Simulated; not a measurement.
The numbers below are computed, except where a source is named.
Rg I, 111 electrons, occupied as [Rn] 5f14 6d10 7s1 (a chosen configuration; the ground configuration is not known). Level of theory: non-relativistic Kohn-Sham, LDA (Slater exchange, Perdew-Wang correlation), spin-polarised, spherical densities, point nucleus; open shells are filled with parallel spins first (spin-orbit coupling, left out, can overturn this in heavy ions); relativity is left out, which matters for an element this heavy (a radial shooting solver on a logarithmic mesh with Libxc functionals).

Normalised radial functions P(r) = r R(r), r in bohr:

| r | 6p up |
|---|---|
| 0.001012 | 0.0015 |
| 0.001404 | 0.0029 |
| 0.001934 | 0.0054 |
| 0.002685 | 0.0099 |
| 0.003697 | 0.0178 |
| 0.005132 | 0.0316 |
| 0.007068 | 0.0536 |
| 0.009811 | 0.0879 |
| 0.01351 | 0.1334 |
| 0.01861 | 0.1834 |
| 0.02583 | 0.2156 |
| 0.03557 | 0.1858 |
| 0.04938 | 0.0489 |
| 0.068 | -0.1644 |
| 0.0944 | -0.2972 |
| 0.13 | -0.1249 |
| 0.1805 | 0.2823 |
| 0.2485 | 0.3647 |
| 0.345 | -0.1760 |
| 0.4751 | -0.5832 |
| 0.6595 | -0.0656 |
| 0.9083 | 0.7985 |
| 1.261 | 1.0412 |
| 1.736 | 0.6594 |
| 2.41 | 0.2372 |
| 3.319 | 0.0500 |
| 4.608 | 0.0050 |
| 6.346 | 0.0002 |
| 8.809 | 0.0000 |
| 12.13 | 0.0000 |

6p up: eigenvalue -46.746 eV, 4 radial nodes at r = 0.0534, 0.144, 0.317, 0.675 bohr, <r> = 1.30 bohr, 90 % of the charge inside 1.86 bohr.

Run time: the calculation behind this took 0.53 s on one thread (processor not recorded).
